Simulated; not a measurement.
The numbers below are computed, except where a source is named.
Species: Ac8+. Configuration: [Kr] 4d10 4f14 5s2 5p5 5d10 6s2 6p2 (not the ground configuration).

Code: a radial shooting solver on a logarithmic mesh with Libxc functionals. Model: scalar-relativistic Kohn-Sham, LDA (Slater exchange, Perdew-Wang correlation), spin-polarised, spherical densities, finite nucleus; open shells are filled with parallel spins first (spin-orbit coupling, left out, can overturn this in heavy ions); Fermi nuclear charge, rms radius 5.6697 fm.

Energy parts (Ry):
| part | energy |
|---|---|
| total | -51315.8761 |
| kinetic | 59490.6632 |
| electron-nucleus | -128565.7268 |
| Hartree | 18614.7833 |
| exchange-correlation | -855.5958 |

Orbitals (lengths in bohr, moments of r in powers of bohr; <r^-3> diverges for s and p1/2):
[
 {"orbital": "1s up", "occ.": "1", "eigenvalue (Ry)": "-7865.890", "<r>": "0.01434", "<r^-3>": "-", "<r^2>": "0.0002876"},
 {"orbital": "1s down", "occ.": "1", "eigenvalue (Ry)": "-7865.864", "<r>": "0.01434", "<r^-3>": "-", "<r^2>": "0.0002876"},
 {"orbital": "2s up", "occ.": "1", "eigenvalue (Ry)": "-1458.947", "<r>": "0.06025", "<r^-3>": "-", "<r^2>": "0.004315"},
 {"orbital": "2s down", "occ.": "1", "eigenvalue (Ry)": "-1458.931", "<r>": "0.06025", "<r^-3>": "-", "<r^2>": "0.004315"},
 {"orbital": "2p up", "occ.": "3", "eigenvalue (Ry)": "-1227.770", "<r>": "0.05563", "<r^-3>": "41280", "<r^2>": "0.003792"},
 {"orbital": "2p down", "occ.": "3", "eigenvalue (Ry)": "-1227.749", "<r>": "0.05563", "<r^-3>": "41270", "<r^2>": "0.003792"},
 {"orbital": "3s up", "occ.": "1", "eigenvalue (Ry)": "-369.7934", "<r>": "0.1554", "<r^-3>": "-", "<r^2>": "0.02765"},
 {"orbital": "3s down", "occ.": "1", "eigenvalue (Ry)": "-369.7758", "<r>": "0.1554", "<r^-3>": "-", "<r^2>": "0.02765"},
 {"orbital": "3p up", "occ.": "3", "eigenvalue (Ry)": "-305.0162", "<r>": "0.1588", "<r^-3>": "9880", "<r^2>": "0.02928"},
 {"orbital": "3p down", "occ.": "3", "eigenvalue (Ry)": "-304.9971", "<r>": "0.1588", "<r^-3>": "9880", "<r^2>": "0.02928"},
 {"orbital": "3d up", "occ.": "5", "eigenvalue (Ry)": "-245.6380", "<r>": "0.1442", "<r^-3>": "1131", "<r^2>": "0.02432"},
 {"orbital": "3d down", "occ.": "5", "eigenvalue (Ry)": "-245.6198", "<r>": "0.1442", "<r^-3>": "1131", "<r^2>": "0.02432"},
 {"orbital": "4s up", "occ.": "1", "eigenvalue (Ry)": "-97.75290", "<r>": "0.3379", "<r^-3>": "-", "<r^2>": "0.1288"},
 {"orbital": "4s down", "occ.": "1", "eigenvalue (Ry)": "-97.72501", "<r>": "0.3379", "<r^-3>": "-", "<r^2>": "0.1288"},
 {"orbital": "4p up", "occ.": "3", "eigenvalue (Ry)": "-76.53968", "<r>": "0.3626", "<r^-3>": "2553", "<r^2>": "0.1493"},
 {"orbital": "4p down", "occ.": "3", "eigenvalue (Ry)": "-76.50968", "<r>": "0.3625", "<r^-3>": "2554", "<r^2>": "0.1492"},
 {"orbital": "4d up", "occ.": "5", "eigenvalue (Ry)": "-54.14399", "<r>": "0.3772", "<r^-3>": "264.3", "<r^2>": "0.1638"},
 {"orbital": "4d down", "occ.": "5", "eigenvalue (Ry)": "-54.11084", "<r>": "0.3771", "<r^-3>": "264.5", "<r^2>": "0.1637"},
 {"orbital": "4f up", "occ.": "7", "eigenvalue (Ry)": "-30.03451", "<r>": "0.3780", "<r^-3>": "57.89", "<r^2>": "0.1679"},
 {"orbital": "4f down", "occ.": "7", "eigenvalue (Ry)": "-29.99880", "<r>": "0.3777", "<r^-3>": "57.95", "<r^2>": "0.1677"},
 {"orbital": "5s up", "occ.": "1", "eigenvalue (Ry)": "-26.99387", "<r>": "0.7092", "<r^-3>": "-", "<r^2>": "0.5619"},
 {"orbital": "5s down", "occ.": "1", "eigenvalue (Ry)": "-26.89471", "<r>": "0.7091", "<r^-3>": "-", "<r^2>": "0.5617"},
 {"orbital": "5p up", "occ.": "3", "eigenvalue (Ry)": "-20.47608", "<r>": "0.7951", "<r^-3>": "591.8", "<r^2>": "0.7088"},
 {"orbital": "5p down", "occ.": "2", "eigenvalue (Ry)": "-20.37527", "<r>": "0.7950", "<r^-3>": "591.9", "<r^2>": "0.7084"},
 {"orbital": "5d up", "occ.": "5", "eigenvalue (Ry)": "-13.32886", "<r>": "0.9321", "<r^-3>": "50.14", "<r^2>": "0.9830"},
 {"orbital": "5d down", "occ.": "5", "eigenvalue (Ry)": "-13.22495", "<r>": "0.9308", "<r^-3>": "50.21", "<r^2>": "0.9799"},
 {"orbital": "6s up", "occ.": "1", "eigenvalue (Ry)": "-9.68035", "<r>": "1.462", "<r^-3>": "-", "<r^2>": "2.369"},
 {"orbital": "6s down", "occ.": "1", "eigenvalue (Ry)": "-9.53052", "<r>": "1.459", "<r^-3>": "-", "<r^2>": "2.360"},
 {"orbital": "6p up", "occ.": "2", "eigenvalue (Ry)": "-7.78038", "<r>": "1.673", "<r^-3>": "138.5", "<r^2>": "3.104"},
 {"orbital": "6p down", "occ.": "0", "eigenvalue (Ry)": "-7.61897", "<r>": "1.675", "<r^-3>": "139.1", "<r^2>": "3.114"}
]

The highest occupied level is 6p up at -105.86 eV. Spin moment in Bohr magnetons: 3.

The calculation behind this took 0.36 s (wall time) on one thread (processor not recorded).
